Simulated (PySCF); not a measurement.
## A fit for the 29Si shielding

GIAO PBE0/pcSseg-1 on GFN2-xTB geometries (PySCF 2.14, gas phase, non-relativistic):

```csv
SMILES,Hirshfeld charge (e) of Si,σ(Si) (ppm)
C[C@H](C(=O)C[SiH3])C(F)(F)F,0.338,416.7
CC(=S)[C@H](C)C(=O)C[SiH3],0.338,417.8
CCC(=O)C[SiH3],0.331,414.9
C[C@@H](C=O)C(=O)C[SiH3],0.338,415.5
C[C@H](CN)C(=O)C[SiH3],0.298,430.6
```

**Question.** Fit σ(Si) as a line in the Hirshfeld charge of Si. How well does it hold?

**Answer.** σ = 536.3 − 356.7 x, with x in e; correlation -0.95, rms deviation 1.8 ppm, largest 3.3 ppm at `CCC(=O)C[SiH3]`. A charge says how many electrons sit at the atom, not how easily they circulate, so such a line holds only within like compounds.

**Question.** A further member, `CC(=O)[C@H](C)C(=O)C[SiH3]`, has x = 0.337. What does the line predict, and what does the calculation give?

**Answer.** The line gives 416.1 ppm; the calculation 417.2 ppm, a difference of 1.1 ppm, within the usual scatter of the fit.

Cost: 6 timed runs behind this (PBE0/pcSseg-1 NMR shielding; inputs of 16 to 21 atoms) took 16 s to 3.7 min of wall time each (median 2 min), on one thread of Intel Xeon 6975P-C or Intel Xeon at 2.5 GHz. The hosts were shared with other jobs, which can slow a run.
